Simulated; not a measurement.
Results of a calculation; reference values are marked as such.
Problem. These are the eigenvalues of the occupied orbitals of an atom or ion with whole-number occupations (hartree). Code: a radial shooting solver on a logarithmic mesh with Libxc functionals. Model: Dirac Kohn-Sham, PBE, spin-unpolarised, spherical densities, finite nucleus; Fermi nuclear charge, rms radius of each element as measured or else 0.836 A^(1/3) + 0.57 fm.

orbital  eigenvalue
1s1/2     -5638.648
2s1/2     -1107.088
2p1/2     -1074.078
2p3/2     -823.1104
3s1/2     -294.2887
3p1/2     -278.6838
3p3/2     -219.1789
3d3/2     -194.6816
3d5/2     -183.5315
4s1/2     -84.70444
4p1/2     -77.33046
4p3/2     -60.94327
4d3/2     -49.35120
4d5/2     -46.49440
4f5/2     -31.23742
4f7/2     -30.42856
5s1/2     -24.96892
5p1/2     -21.83908
5p3/2     -17.40463
5d3/2     -12.78256
5d5/2     -12.10923
6s1/2      -8.42538
6p1/2      -7.30529
5f5/2      -6.76392
5f7/2      -6.63174
6p3/2      -6.25453

Which element is it, and in what charge state? The configuration may be excited. Open shells, if any, fill j = l - 1/2 first.

Solution. Z = 103, lawrencium, charge +10: Lr10+ in [Rn] 5f7. The list shows which subshells hold electrons but not how many an open one holds; the 1s level, -5638.6 hartree, gives Z - s = 106.2 by -(Z - s)^2/2, which with screening and relativity narrows Z to a few neighbours, and the depths of the outer levels then fix element, charge and occupations together.

The run behind this took 0.2 s of wall time on one thread (processor not recorded).
